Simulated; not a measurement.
Consider the cleavage of the Ge–Si bond: `[CH3][Ge]([OH])([OH])[SiH3]` + CH₃OH → `C[O][Ge]([CH3])([OH])[OH]` + SiH₄.

Calculated with an electronic-structure code (gas phase, PBE0-D4/def2-TZVP geometries, no zero-point term in ΔE). CCSD(T)/CBS is the MP2 limit (def2-TZVPP, def2-QZVPP) plus CCSD(T) − MP2 in def2-TZVPP, frozen cores. This one scheme is used for every species. Functionals use def2-TZVPP. For Ge outer-core shells are correlated without core-valence functions, which leaves a few kJ/mol of doubt a bond. Scalar relativity is left out up to krypton. One conformer a species, not always the lowest.

```csv
level,ΔE (eV)
PBE0-D4,-0.32
ωB97X-V,-0.48
r2SCAN,-0.43
CCSD(T)/def2-TZVPP,-0.52
MP2/def2-QZVPP,-0.52
SCS-MP2/def2-QZVPP,-0.55
MP2/CBS(def2),-0.49
CCSD/CBS(def2),-0.46
```

Task: What does CCSD(T)/CBS give? (An estimate is asked.)

Result: The calculation gave: -0.45 eV. The listed levels differ from it by 0.13, -0.03, 0.02, -0.07, -0.07, -0.10, -0.04, -0.01 eV.

Largest T1 diagnostic among the species: 0.012.

From PBE to PBE0 (25 % exact exchange), in def2-TZVPP and without D4, ΔE moves by −0.06 eV. In def2-TZVPP, CCSD(T) changes the Hartree–Fock value by +0.14 eV (the triples alone add +0.01 eV) and MP2 changes it by +0.11 eV.

CCSD(T)/CBS has its own doubt, a few kJ/mol and more with outer-core shells, so smaller differences from it don't rank the levels.

Wall times of runs on species here (5 to 14 atoms): PBE0-D4/def2-TZVPP single point (4 runs), 0.45 to 2.8 s each on 2 threads, plus one NVIDIA H100 GPU for 2 of the runs; CCSD(T)/def2-QZVPP single point (2 runs), 12 to 87 s each on 2 threads. The processor was AMD EPYC 7R13 (where recorded). Some hosts and some GPUs were shared, and the program was a development build.
